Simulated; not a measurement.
The same redistribution along the group O, S, Te.

Calculated with an electronic-structure code (gas phase, PBE0-D4/def2-TZVP geometries, no zero-point term in ΔE). CCSD(T)/CBS adds triple-zeta CCSD(T) − MP2 to the extrapolated MP2 energy (def2 sets, frozen cores). Functionals use def2-TZVPP. B3LYP here is the variant with VWN-RPA as its local correlation; programs differ in this. Elements past krypton have def2 core potentials. For Ge, Te outer-core shells are correlated without core-valence functions, which leaves a few kJ/mol of doubt a bond. Scalar relativity is left out up to krypton. One conformer a species, not always the lowest.

```tsv
reaction	CCSD/CBS(def2) (eV)	B3LYP-D4 (eV)	ωB97X-V (eV)	HF/CBS(def2) (eV)
`OC[SiH2]F` + `F[SiH](F)[NH][GeH3]` → `F[SiH2]N[SiH](F)F` + `O[CH2][GeH3]`	-0.57	-0.52	-0.51	-0.54
`F[SiH2]CS` + `F[SiH](F)[NH][GeH3]` → `F[SiH2]N[SiH](F)F` + `S[CH2][GeH3]`	-0.51	-0.47	-0.46	-0.47
`F[SiH2]C[TeH]` + `F[SiH](F)[NH][GeH3]` → `F[SiH2]N[SiH](F)F` + `[GeH3][CH2][TeH]`	-0.46	-0.42	-0.42	-0.44
```

Give the CCSD(T)/CBS values in the same order. (Best estimate.)

The program gave: -0.56, -0.51, -0.46 eV.

Largest T1 diagnostic: 0.012, for `F[SiH2]N[SiH](F)F`.

Wall times of runs on species here (9 to 10 atoms): PBE0-D4/def2-TZVPP single point (8 runs), 1.2 to 4.4 s each; PBE0-D4/def2-TZVP vibrational analysis (5 runs), 52 s to 2.6 min each. They ran on 2 to 4 threads of various AMD EPYC, Arm Neoverse and Intel Xeon processors. The hosts were shared, and the program was a development build.
